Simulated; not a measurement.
Au(CO)(SH) (CHAuOS). Total charge 0; singlet. Geometry PBE-D4/def2-TZVP, basis def2-TZVP.

Cartesian coordinates in Å:
```
Au 0.104 0.228 -0.064
C -1.447 0.745 0.928
O -2.381 1.035 1.525
S 1.957 -0.334 -1.248
H 1.767 -1.673 -1.141
```

```
run  HOMO (eV)  LUMO (eV)
  A      -7.68      -1.43
  B      -5.83      -3.24
  C      -6.96      -2.28
  D      -8.95      -0.30
  E      -6.81      -2.37
  F      -9.29      -0.22
```

In the def2 sets Au takes a core potential; there is no spin–orbit coupling. LC-ωPBE has ω = 0.4 bohr⁻¹.

Q: The runs used BHLYP, LC-ωPBE, PBE, PBE0, r2SCAN0, ωB97X-V. Estimate which is which.

A: A BHLYP (50 % exact exchange); B PBE (0 % exact exchange); C r2SCAN0 (25 % exact exchange); D ωB97X-V (range-separated); E PBE0 (25 % exact exchange); F LC-ωPBE (range-separated). Exact exchange lowers occupied and raises empty levels; among semilocal functionals meta-GGAs tend to open the gap a little, and such runs are hard to tell apart. The gap grows from 2.60 eV (PBE) to 9.06 eV (LC-ωPBE).

Timing: 6 timed runs behind this (inputs of 5 atoms) took 1.1 to 4 s of wall time each (median 1.4 s), on 4 threads of Arm Neoverse V2. The hosts were shared with other jobs. The program was a development build.
